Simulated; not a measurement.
Wavefunction ladder for C2H6BCl3O (`C[O+](C)[B-](Cl)(Cl)Cl`)

```xyz
13

C     0.208   -1.135    0.852
O     0.321   -0.132   -0.181
C    -0.647   -0.362   -1.228
B     0.495    1.398    0.316
Cl    1.910    1.388    1.451
Cl   -1.083    1.827    1.127
Cl    0.823    2.367   -1.181
H     0.344   -2.104    0.375
H     0.996   -0.942    1.571
H    -0.773   -1.058    1.322
H    -0.467    0.380   -1.998
H    -1.652   -0.259   -0.817
H    -0.476   -1.368   -1.609
```

Charge 0, multiplicity 1. All single points use the PBE0-D4/def2-TZVP geometry. It is one conformer, not always the lowest. Frozen core, restricted reference.

```json
{"basis": "def2-SVP", "HF (Eh)": "-1556.82236", "MP2 corr.": "-0.97247"}
{"basis": "def2-TZVPP", "HF (Eh)": "-1557.48950", "MP2 corr.": "-1.28011"}
{"basis": "def2-QZVPP", "HF (Eh)": "-1557.53547", "MP2 corr.": "-1.38798"}
```

Estimate the CCSD correlation energy and the (T) correction in each basis where they were run (hartree).


| basis | CCSD corr. | (T) |
| --- | --- | --- |
| def2-SVP | -1.04200 | -0.02700 |

Wall-clock times of runs on this molecule (13 atoms): PBE0-D4/def2-SVP single point, 2.1 s; MP2/def2-TZVPP single point, 7.5 s; MP2/def2-QZVPP single point, 48 s; PBE0-D4/def2-TZVP vibrational analysis, 7.4 min. They ran on 4 threads of Arm Neoverse V2. The hosts were shared with other jobs. The program was a development build.
